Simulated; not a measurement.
Ionisation ladder of tellurium, from Te22+ to Te43+. Each ion is in the ground configuration listed by NIST, and IE = E(next ion) - E(this ion). Method: scalar-relativistic Kohn-Sham, exchange-only LDA, spin-polarised, spherical densities, point nucleus; open shells are filled with parallel spins first (spin-orbit coupling, left out, can overturn this in heavy ions); computed with a radial shooting solver on a logarithmic mesh with Libxc functionals.

Te22+: configuration [Ar] 3d10 4s2; E (hartree) -6570.46508; IE, Delta-SCF (eV) 712.28; <r> HOMO (bohr) 0.670; IE, NIST (eV) 709; kind theory; error (eV) +3.3
Te23+: configuration [Ar] 3d10 4s1; E (hartree) -6544.28919; IE, Delta-SCF (eV) 748.44; <r> HOMO (bohr) 0.664; IE, NIST (eV) 746.1; kind semi-emp.; error (eV) +2.3
Te24+: configuration [Ar] 3d10; E (hartree) -6516.78443; IE, Delta-SCF (eV) 1305.8; <r> HOMO (bohr) 0.287; IE, NIST (eV) 1304; kind theory; error (eV) +1.8
Te25+: configuration [Ar] 3d9; E (hartree) -6468.79780; IE, Delta-SCF (eV) 1380.9; <r> HOMO (bohr) 0.284; IE, NIST (eV) 1377; kind theory; error (eV) +3.9
Te26+: configuration [Ar] 3d8; E (hartree) -6418.04992; IE, Delta-SCF (eV) 1457.3; <r> HOMO (bohr) 0.280; IE, NIST (eV) 1455; kind theory; error (eV) +2.3
Te27+: configuration [Ar] 3d7; E (hartree) -6364.49481; IE, Delta-SCF (eV) 1534.8; <r> HOMO (bohr) 0.277; IE, NIST (eV) 1538; kind theory; error (eV) -3.2
Te28+: configuration [Ar] 3d6; E (hartree) -6308.09021; IE, Delta-SCF (eV) 1613.4; <r> HOMO (bohr) 0.274; IE, NIST (eV) 1618; kind theory; error (eV) -4.6
Te29+: configuration [Ar] 3d5; E (hartree) -6248.79913; IE, Delta-SCF (eV) 1716.7; <r> HOMO (bohr) 0.269; IE, NIST (eV) 1707; kind theory; error (eV) +9.7
Te30+: configuration [Ar] 3d4; E (hartree) -6185.71197; IE, Delta-SCF (eV) 1800.0; <r> HOMO (bohr) 0.266; IE, NIST (eV) 1803; kind theory; error (eV) -3.0
Te31+: configuration [Ar] 3d3; E (hartree) -6119.56182; IE, Delta-SCF (eV) 1884.6; <r> HOMO (bohr) 0.263; IE, NIST (eV) 1889; kind theory; error (eV) -4.4
Te32+: configuration [Ar] 3d2; E (hartree) -6050.30495; IE, Delta-SCF (eV) 1970.2; <r> HOMO (bohr) 0.260; IE, NIST (eV) 1979; kind theory; error (eV) -8.8
Te33+: configuration [Ar] 3d1; E (hartree) -5977.90144; IE, Delta-SCF (eV) 2056.8; <r> HOMO (bohr) 0.257; IE, NIST (eV) 2066; kind theory; error (eV) -9.2
Te34+: configuration [Ar]; E (hartree) -5902.31686; IE, Delta-SCF (eV) 2328.6; <r> HOMO (bohr) 0.287; IE, NIST (eV) 2309; kind theory; error (eV) +19.6
Te35+: configuration [Ne] 3s2 3p5; E (hartree) -5816.74199; IE, Delta-SCF (eV) 2405.7; <r> HOMO (bohr) 0.285; IE, NIST (eV) 2386; kind theory; error (eV) +19.7
Te36+: configuration [Ne] 3s2 3p4; E (hartree) -5728.33360; IE, Delta-SCF (eV) 2481.9; <r> HOMO (bohr) 0.283; IE, NIST (eV) 2472; kind theory; error (eV) +9.9
Te37+: configuration [Ne] 3s2 3p3; E (hartree) -5637.12584; IE, Delta-SCF (eV) 2582.8; <r> HOMO (bohr) 0.280; IE, NIST (eV) 2552; kind theory; error (eV) +30.8
Te38+: configuration [Ne] 3s2 3p2; E (hartree) -5542.21082; IE, Delta-SCF (eV) 2662.7; <r> HOMO (bohr) 0.278; IE, NIST (eV) 2700; kind theory; error (eV) -37.3
Te39+: configuration [Ne] 3s2 3p1; E (hartree) -5444.35939; IE, Delta-SCF (eV) 2741.6; <r> HOMO (bohr) 0.276; IE, NIST (eV) 2788; kind theory; error (eV) -46.4
Te40+: configuration [Ne] 3s2; E (hartree) -5343.60641; IE, Delta-SCF (eV) 2958.3; <r> HOMO (bohr) 0.284; IE, NIST (eV) 2954; kind theory; error (eV) +4.3
Te41+: configuration [Ne] 3s1; E (hartree) -5234.89182; IE, Delta-SCF (eV) 3044.4; <r> HOMO (bohr) 0.282; IE, NIST (eV) 3041.0; kind semi-emp.; error (eV) +3.4
Te42+: configuration [Ne]; E (hartree) -5123.01197; IE, Delta-SCF (eV) 7112.0; <r> HOMO (bohr) 0.102; IE, NIST (eV) 7022; kind theory; error (eV) +90.0
Te43+: configuration [He] 2s2 2p5; E (hartree) -4861.64925; IE, Delta-SCF (eV) 7328.8; <r> HOMO (bohr) 0.102; IE, NIST (eV) 7243; kind theory; error (eV) +85.8

Reference values: NIST Atomic Spectra Database (exp. = measured, semi-emp. = semi-empirical, theory = theoretical value adopted there). The ionisation energy per charge of the ion left behind rises most, in proportion, at Te42+ ([Ne]), from 72.486 to 165.40 eV. Open shells are spherical and high-spin; term and fine-structure splittings are not resolved. Spin-orbit splitting is averaged out at the scalar-relativistic level.

Run times: 23 timed runs behind this needed 0.06 to 0.14 s of wall time each (median 0.11 s), on one thread (processor not recorded).
